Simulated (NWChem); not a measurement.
|  | SMILES | formula | geometry optimised at |
|---|---|---|---|
| A | C(=C/C(=C)F)/F | C4H4F2 | PBE0/def2-SVP |
| B | C(#C)/C=N/C=O | C4H3NO | PBE0/def2-SVP |
| C | C/N=C/O[SiH3] | C2H7NOSi | PBE0/def2-SVP |
| D | Cl[SiH](F)CC | C2H6ClFSi | PBE-D3(BJ)/def2-SVP |

Task: Rank by solvation free energy in water, lowest first, as NWChem gives it at B3LYP/6-31G* with SMD on gas-phase geometries. Flexible species stand in one conformer each, which need not be the lowest.

Result: B (-5.0 kcal/mol), C (-1.0 kcal/mol), D (0.0 kcal/mol), A (0.7 kcal/mol)
